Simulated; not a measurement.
Trial structure: [silanone]+ (intended: bonds Si1–O2, Si1–H3, Si1–H4), bond Si1-O2 stretched by 0.9 A.

```xyz
4

Si     0.0311    -0.1818     0.0001
O     -0.3762     2.1874    -0.0005
H     -1.0049    -1.2056    -0.0140
H      1.3499    -0.7999     0.0143
```
Charge +1, spin multiplicity 2.

Level of theory: frozen-core CCSD(T)/def2-TZVP, unrestricted as run.

After 9 energy evaluations the energy has fallen by 345.8 kJ/mol and the intended bonds are there. Against the start: Newly counted as bonds: Si1–O2 (2.40 → 1.61 Å). The end point (C2v): minimum.

Final geometry:
```xyz
4

Si     0.0156    -0.0905     0.0000
O     -0.2584     1.5009    -0.0004
H     -1.1881    -0.9305    -0.0156
H      1.4308    -0.4797     0.0159
```

Another start of this set ends 173.3 kJ/mol lower at this level (bonds 1 H–O, 1 H–Si, 1 O–Si; Cs). At the end point <S²> of the reference = 0.76. Bonds are judged by distance (1.2 times the sum of covalent radii, 1.32 for bridging hydrogen, 1.5 where pieces are held stiffly; atoms across a flat four-ring of two O, N, S or halogen bridges, and doubly bridged s-block atoms, are not joined).
